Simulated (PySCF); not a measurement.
Work out the structure from these simulated measurements.

Formula: C5H9N2S; charge +1.

| Item | Value |
| --- | --- |
| Polarisability | 85.5 au [wB97X-D/def2-SVPD] |
| 13C NMR | chemical shifts (computed TMS as zero) by class: 140.6 (1 C), 130.9 (1 C), 130.6 (1 C), 50.4 (1 C), 36.9 (1 C) ppm [GIAO PBE0/pcSseg-1] |
| Triplet | lowest triplet excitation (Tamm–Dancoff): 4.58 eV [TDA wB97X-D/def2-SVPD] |
| Rotational structure | rotational constants A, B, C: 4.221, 0.951, 0.859 GHz [GFN2-xTB] |
| NMR, other nuclei | isotropic shieldings of nuclei other than C and H, by class: 37 (1 N), 58 (1 N), 469 (1 S) ppm [GIAO PBE0/pcSseg-1] |
| UV, strongest line | among the 8 lowest singlet transitions: S7 at 7.78 eV (159 nm, f = 0.509) [TDDFT wB97X-D/def2-SVPD] |

The electronic properties come from PySCF, for the isolated species, density fitting. Levels stand in brackets. The structure is a single GFN2-xTB conformer in the gas phase; no vibrational or solvent corrections. Each NMR value is the plain mean over a class of atoms that symmetry, rotation or inversion makes alike.

Task: What is the compound? Reason from the data.

Result: Numbering: `[CH3:1][n+:2]1[cH:3][cH:4][n:5]([CH2:6][SH:7])[cH:8]1`. 5 carbons fall into 5 classes; from least to most shielded: aromatic CH next to a ring nitrogen [C8] (140.6 ppm), aromatic CH next to a ring nitrogen [C3] (130.9 ppm), aromatic CH next to a ring nitrogen [C4] (130.6 ppm), chain sp3 carbon bound to nitrogen [C6] (50.4 ppm), N-methyl carbon [C1] (36.9 ppm). The other shieldings belong to: 37 ppm, ring nitrogen [N5]; 58 ppm, three-coordinate ring nitrogen [N2]; 469 ppm, thiol sulfur [S7]. The optimised geometry has point group C1 and is an asymmetric top. Structure: `C[n+]1ccn(CS)c1`. Computed isomers that give other values at the same levels: `CCc1csn[n+]1C` (13C chemical shifts (computed TMS as zero) by class: 167.8 (1 C), 158.7 (1 C), 43.9 (1 C), 24.4 (1 C), 17.2 (1 C) ppm); `CCc1nsc[n+]1C` (13C chemical shifts (computed TMS as zero) by class: 189.1 (1 C), 176.0 (1 C), 37.8 (1 C), 27.2 (1 C), 16.0 (1 C) ppm); `CSCc1c[nH+]c[nH]1` (13C chemical shifts (computed TMS as zero) by class: 145.6 (1 C), 136.3 (1 C), 120.2 (1 C), 34.0 (1 C), 20.9 (1 C) ppm). The assignments are read from this structure; whether some other isomer fits the data as well wasn't checked.

Shape of the structure used: `[CH3:1][n+:2]1[cH:3][cH:4][n:5]([CH2:6][SH:7])[cH:8]1`: C4–N5–C6–S7 -99°, H–S7–C6–N5 83°.

Wall times with 17 atoms in the input: PBE0/pcSseg-1 NMR shielding (4 runs), 28 to 32 s each; TDDFT wB97X-D/def2-SVPD, 53 s. They ran on one thread of Intel Xeon Platinum 8581C. Each time covers all that its run computed. The hosts were shared with other jobs, which can slow a run.
